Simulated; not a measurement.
Born–Oppenheimer molecular dynamics of BH$_{6}$O$_{2}$P (10 atoms, charge 0, multiplicity 1). It starts at the highest image of a converged band. Of that band: Neighbouring images differ by up to 2.0 eV, so the band resolves the path poorly. A vibrational analysis at the climbing image gives one clearly imaginary mode, 1534i cm⁻¹: a first-order saddle point.

Method: RKS PBE0/def2-SVP.

```json
{"ensemble": "NVE (velocity Verlet)", "time step": "0.5 fs", "steps asked": "200", "starting velocities drawn for": "100 K", "seed": "4215"}
```

Frames 0.5 fs apart, positions in Å, forces in eV/Å.

Velocities at 45.0 fs (Å/ps):

```
B 6.58 17.84 9.42
H -13.40 67.69 25.64
O 0.01 2.54 -0.61
O 1.73 3.49 1.09
H 59.26 -99.65 -67.87
P -4.35 -7.38 -0.86
H 16.34 33.78 16.09
H -19.06 -25.93 -35.54
H -4.80 -24.28 -39.38
H -2.62 -11.77 18.63
```

```xyz
10
Properties=species:S:1:pos:R:3:forces:R:3 time_fs=45.0 energy_less_start_eV=-1.861 T=1897
B 0.158 1.155 0.404 -0.07 0.12 0.57
H -0.837 1.725 0.078 -0.41 0.28 -0.29
O 1.319 1.213 -0.263 0.68 0.73 -1.34
O 0.173 0.611 1.631 0.86 -1.86 1.18
H -0.799 -1.635 -1.894 0.23 -0.99 -0.46
P -0.347 -1.447 -0.581 -0.15 1.39 0.62
H 1.167 1.699 -1.086 0.37 -0.21 0.15
H 0.913 -0.060 1.696 -1.08 1.46 0.05
H 0.444 -2.519 -0.105 -0.15 -0.62 -0.65
H -1.556 -1.791 0.043 -0.28 -0.29 0.17
10
Properties=species:S:1:pos:R:3:forces:R:3 time_fs=45.5 energy_less_start_eV=-1.940 T=1973
B 0.161 1.164 0.409 -0.45 0.43 0.44
H -0.844 1.759 0.091 -0.02 0.06 -0.19
O 1.319 1.215 -0.263 0.68 0.70 -1.30
O 0.174 0.613 1.631 0.81 -1.91 1.11
H -0.769 -1.686 -1.929 0.29 -0.77 0.21
P -0.349 -1.451 -0.582 -0.27 1.14 -0.05
H 1.175 1.716 -1.078 0.34 -0.21 0.11
H 0.902 -0.071 1.678 -1.01 1.44 0.13
H 0.442 -2.532 -0.126 -0.15 -0.55 -0.52
H -1.558 -1.797 0.052 -0.22 -0.31 0.05
10
Properties=species:S:1:pos:R:3:forces:R:3 time_fs=46.0 energy_less_start_eV=-1.984 T=2016
B 0.164 1.173 0.414 -0.79 0.73 0.32
H -0.851 1.794 0.103 0.34 -0.16 -0.09
O 1.319 1.216 -0.264 0.67 0.65 -1.22
O 0.175 0.614 1.632 0.65 -1.83 1.01
H -0.739 -1.739 -1.963 0.30 -0.53 0.83
P -0.351 -1.454 -0.582 -0.35 0.84 -0.66
H 1.185 1.732 -1.070 0.31 -0.19 0.06
H 0.889 -0.079 1.661 -0.83 1.30 0.21
H 0.439 -2.546 -0.148 -0.15 -0.48 -0.40
H -1.560 -1.804 0.062 -0.15 -0.33 -0.07
10
Properties=species:S:1:pos:R:3:forces:R:3 time_fs=46.5 energy_less_start_eV=-1.991 T=2023
B 0.167 1.183 0.419 -1.07 1.01 0.23
H -0.858 1.827 0.115 0.65 -0.37 -0.02
O 1.320 1.218 -0.265 0.64 0.60 -1.12
O 0.176 0.615 1.633 0.40 -1.64 0.90
H -0.707 -1.793 -1.995 0.27 -0.26 1.35
P -0.353 -1.458 -0.582 -0.38 0.51 -1.17
H 1.195 1.748 -1.061 0.27 -0.17 0.00
H 0.874 -0.084 1.644 -0.55 1.04 0.28
H 0.435 -2.562 -0.170 -0.15 -0.39 -0.27
H -1.563 -1.812 0.071 -0.07 -0.34 -0.18
10
Properties=species:S:1:pos:R:3:forces:R:3 time_fs=47.0 energy_less_start_eV=-1.964 T=1997
B 0.170 1.192 0.424 -1.27 1.25 0.15
H -0.863 1.861 0.126 0.90 -0.55 0.04
O 1.320 1.219 -0.266 0.59 0.54 -1.01
O 0.178 0.616 1.634 0.05 -1.32 0.79
H -0.675 -1.848 -2.023 0.21 0.00 1.77
P -0.356 -1.461 -0.583 -0.38 0.16 -1.59
H 1.206 1.763 -1.052 0.24 -0.13 -0.07
H 0.858 -0.086 1.627 -0.19 0.68 0.35
H 0.432 -2.578 -0.194 -0.16 -0.29 -0.15
H -1.565 -1.820 0.080 0.00 -0.34 -0.29
10
Properties=species:S:1:pos:R:3:forces:R:3 time_fs=47.5 energy_less_start_eV=-1.909 T=1944
B 0.172 1.202 0.429 -1.40 1.46 0.09
H -0.865 1.892 0.138 1.10 -0.70 0.08
O 1.321 1.221 -0.267 0.53 0.48 -0.88
O 0.179 0.616 1.635 -0.35 -0.92 0.68
H -0.643 -1.903 -2.048 0.11 0.25 2.08
P -0.358 -1.465 -0.584 -0.34 -0.19 -1.90
H 1.217 1.778 -1.044 0.20 -0.10 -0.13
H 0.840 -0.086 1.612 0.23 0.24 0.40
H 0.428 -2.595 -0.217 -0.18 -0.18 -0.03
H -1.568 -1.830 0.088 0.08 -0.34 -0.39
10
Properties=species:S:1:pos:R:3:forces:R:3 time_fs=48.0 energy_less_start_eV=-1.833 T=1872
B 0.174 1.212 0.434 -1.45 1.62 0.06
H -0.865 1.922 0.150 1.24 -0.81 0.11
O 1.321 1.223 -0.268 0.45 0.42 -0.76
O 0.180 0.617 1.637 -0.76 -0.48 0.58
H -0.610 -1.957 -2.067 0.00 0.49 2.30
P -0.360 -1.468 -0.584 -0.27 -0.53 -2.14
H 1.229 1.793 -1.036 0.17 -0.07 -0.17
H 0.824 -0.086 1.598 0.66 -0.23 0.42
H 0.423 -2.612 -0.241 -0.19 -0.06 0.08
H -1.571 -1.840 0.096 0.15 -0.34 -0.48
10
Properties=species:S:1:pos:R:3:forces:R:3 time_fs=48.5 energy_less_start_eV=-1.748 T=1790
B 0.176 1.222 0.439 -1.43 1.73 0.03
H -0.863 1.950 0.163 1.33 -0.90 0.13
O 1.322 1.224 -0.269 0.36 0.38 -0.65
O 0.181 0.617 1.638 -1.11 -0.06 0.50
H -0.577 -2.010 -2.082 -0.13 0.71 2.44
P -0.363 -1.472 -0.585 -0.18 -0.86 -2.30
H 1.242 1.807 -1.028 0.14 -0.06 -0.20
H 0.809 -0.087 1.584 1.03 -0.67 0.42
H 0.418 -2.630 -0.265 -0.20 0.06 0.19
H -1.573 -1.851 0.102 0.20 -0.34 -0.56
10
Properties=species:S:1:pos:R:3:forces:R:3 time_fs=49.0 energy_less_start_eV=-1.667 T=1712
B 0.178 1.233 0.444 -1.35 1.79 0.02
H -0.857 1.976 0.175 1.37 -0.95 0.13
O 1.322 1.226 -0.271 0.25 0.36 -0.56
O 0.182 0.617 1.640 -1.36 0.26 0.41
H -0.545 -2.061 -2.090 -0.26 0.90 2.51
P -0.365 -1.475 -0.587 -0.08 -1.17 -2.40
H 1.254 1.822 -1.021 0.11 -0.06 -0.20
H 0.797 -0.089 1.572 1.27 -0.97 0.40
H 0.413 -2.647 -0.288 -0.21 0.17 0.30
H -1.574 -1.863 0.107 0.25 -0.33 -0.62
10
Properties=species:S:1:pos:R:3:forces:R:3 time_fs=49.5 energy_less_start_eV=-1.600 T=1648
B 0.179 1.244 0.449 -1.20 1.80 0.03
H -0.847 2.000 0.188 1.35 -0.97 0.13
O 1.323 1.228 -0.272 0.14 0.36 -0.48
O 0.183 0.618 1.641 -1.44 0.39 0.32
H -0.513 -2.110 -2.092 -0.39 1.07 2.52
P -0.367 -1.479 -0.588 0.02 -1.45 -2.45
H 1.267 1.836 -1.014 0.09 -0.08 -0.18
H 0.787 -0.094 1.560 1.35 -1.09 0.39
H 0.407 -2.664 -0.310 -0.21 0.28 0.40
H -1.575 -1.875 0.111 0.28 -0.32 -0.67
10
Properties=species:S:1:pos:R:3:forces:R:3 time_fs=50.0 energy_less_start_eV=-1.554 T=1603
B 0.180 1.256 0.454 -0.98 1.75 0.05
H -0.835 2.022 0.201 1.29 -0.95 0.11
O 1.324 1.230 -0.274 0.02 0.38 -0.42
O 0.183 0.618 1.643 -1.34 0.33 0.20
H -0.482 -2.157 -2.088 -0.52 1.22 2.48
P -0.370 -1.482 -0.590 0.13 -1.70 -2.47
H 1.280 1.850 -1.008 0.06 -0.12 -0.13
H 0.781 -0.101 1.550 1.24 -0.99 0.38
H 0.401 -2.680 -0.332 -0.20 0.38 0.51
H -1.576 -1.889 0.113 0.30 -0.31 -0.71
10
Properties=species:S:1:pos:R:3:forces:R:3 time_fs=50.5 energy_less_start_eV=-1.526 T=1576
B 0.181 1.268 0.459 -0.71 1.64 0.09
H -0.819 2.041 0.215 1.17 -0.89 0.09
O 1.324 1.232 -0.276 -0.11 0.41 -0.37
O 0.183 0.619 1.644 -1.11 0.09 0.06
H -0.453 -2.201 -2.078 -0.64 1.35 2.40
P -0.372 -1.486 -0.591 0.24 -1.91 -2.46
H 1.293 1.864 -1.002 0.04 -0.16 -0.08
H 0.778 -0.110 1.540 0.98 -0.69 0.40
H 0.394 -2.696 -0.352 -0.18 0.46 0.61
H -1.576 -1.903 0.113 0.31 -0.30 -0.73
```

Of the whole run (100 fs, mean temperature of the second half 1727 K): The conserved energy stayed within 0.29 meV per atom of its start (net change -0.14 meV per atom), so the integration is sound. The system heated up, since it started high on the potential surface and ran downhill. A run of 0.1 ps of so small a system gives no equilibrium averages. The orbitals stay closed-shell, which can raise the energy where a bond breaks towards radicals; this wasn't checked here.

The run took 9.7 min on 2 threads of Arm Neoverse N1, on a shared host, peak memory 0.17 GiB.
